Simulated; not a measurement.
Reactions of GaH₆PSi (`P[SiH2][GaH2]`).

Computed with an electronic-structure code on PBE0-D4/def2-TZVP structures; ΔE is electronic, products minus reactants. CCSD(T)/CBS is the MP2 limit (def2-TZVPP, def2-QZVPP) plus CCSD(T) − MP2 in def2-TZVPP, frozen cores. This one scheme is used for every species. Functionals use def2-TZVPP. For Ga, Se outer-core shells are correlated without core-valence functions, which leaves a few kJ/mol of doubt a bond. Scalar relativity is left out up to krypton. One conformer a species, not always the lowest.

```json
{"reaction": "`P[SiH2][GaH2]` + `SC=[Se]` → `PSC=[Se]` + `[SiH3][GaH2]`", "ωB97X-V (eV)": "0.19", "ωB97M-V (eV)": "0.17"}
{"reaction": "`P[SiH2][GaH2]` + silanol → `[SiH3]OP` + `[SiH3][GaH2]`", "ωB97X-V (eV)": "0.32", "ωB97M-V (eV)": "0.32"}
{"reaction": "`P[SiH2][GaH2]` + `C[SiH](O)F` → `F[SiH2]P` + `C[SiH](O)[GaH2]`", "ωB97X-V (eV)": "0.53", "ωB97M-V (eV)": "0.54"}
{"reaction": "`P[SiH2][GaH2]` + CH₃NH₂ → `CNP` + `[SiH3][GaH2]`", "ωB97X-V (eV)": "0.42", "ωB97M-V (eV)": "0.42"}
{"reaction": "`P[SiH2][GaH2]` + `N#C[SiH2]Cl` → `P[SiH2]Cl` + `N#C[SiH2][GaH2]`", "ωB97X-V (eV)": "-0.09", "ωB97M-V (eV)": "-0.09"}
{"reaction": "`P[SiH2][GaH2]` + acetylene → `C#C[SiH2][GaH2]` + PH₃", "ωB97X-V (eV)": "-0.14", "ωB97M-V (eV)": "-0.15"}
{"reaction": "`P[SiH2][GaH2]` + `[OH][AlH2]` → `[AlH2][O]P` + `[SiH3][GaH2]`", "ωB97X-V (eV)": "0.29", "ωB97M-V (eV)": "0.29"}
{"reaction": "`P[SiH2][GaH2]` + `FC[SiH3]` → `F[CH]([SiH3])[GaH2]` + `[SiH3]P`", "ωB97X-V (eV)": "0.33", "ωB97M-V (eV)": "0.31"}
{"reaction": "`P[SiH2][GaH2]` + dimethylamine → `C[N](C)[GaH2]` + `[SiH3]P`", "ωB97X-V (eV)": "-0.39", "ωB97M-V (eV)": "-0.39"}
{"reaction": "`P[SiH2][GaH2]` + `[OH][GaH2]` → `[OH][GaH][GaH2]` + `[SiH3]P`", "ωB97X-V (eV)": "-0.22", "ωB97M-V (eV)": "-0.24"}
```

(1) Give the CCSD(T)/CBS values in the same order. (Estimate.)

Largest T1 diagnostic: 0.017, for `SC=[Se]`.

Answers

(1) Computed: 0.17, 0.39, 0.56, 0.49, -0.07, -0.13, 0.37, 0.32, -0.45, -0.25 eV.

Wall-clock times of runs on species here (4 to 12 atoms): PBE0-D4/def2-TZVPP single point (26 runs), 0.4 to 6.5 s each on 2 to 4 threads; wB97M-V/def2-TZVPP single point (26 runs), 1.1 to 26 s each on 2 to 4 threads; MP2/def2-QZVPP single point (20 runs), 4.3 to 50 s each on 2 threads; PBE0-D4/def2-TZVP vibrational analysis (26 runs), 6 s to 4.6 min each on 2 to 4 threads. They ran on various AMD EPYC, Arm Neoverse and Intel Xeon processors (where recorded). Some hosts were shared, and the program was a development build.
